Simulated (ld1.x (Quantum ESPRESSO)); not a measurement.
Building the RRKJ potential for Nb (Z = 41) (PBE, fully relativistic).

```
Element                 : Nb (Z = 41)
Generator               : ld1.x (Quantum ESPRESSO) 7.5
Type                    : norm-conserving RRKJ (Kleinman–Bylander form)
Functional              : PBE
Relativity              : fully relativistic
Frozen core             : [Ar] 3d10 4s2
Valence charge          : 11
Reference configuration : 4p6 4d4 5s0.5 5p0 (charge +0.5)
Partial waves           : 5s (bound): rc 2.30 bohr; 4d (bound): rc 2.35 bohr; 4p (bound): rc 1.10 bohr
Local potential         : the p channel
Core correction         : a·sin(br)/r model core inside 0.85 bohr
rho0                    : 0.001
```

Open shells are filled in proportion to 2j + 1 (rel_dist='average').

All-electron outer shells of the reference configuration (PBE, scalar-relativistic, ld1.x):

| shell | level (eV) | outermost node (bohr) | outermost maximum (bohr) |
| --- | --- | --- | --- |
| 4s | -61.43 | 0.53 | 1.04 |
| 4p | -37.58 | 0.54 | 1.12 |
| 5s | -6.61 | 1.40 | 3.00 |
| 4d | -6.03 | 0.55 | 1.49 |
| 5p | -3.32 | 1.62 | 3.90 |

(1) Does the generator finish with these settings?

## Answers

(1) No. ld1.x (Quantum ESPRESSO) 7.5 stopped with "compute_chi: n is too large": the Bessel-function wave could not be built (negative determinant in compute_phi), and the routine for χ then failed on it.

Cost: the run behind this lasted 0.16 s of wall time on one thread (processor not recorded).
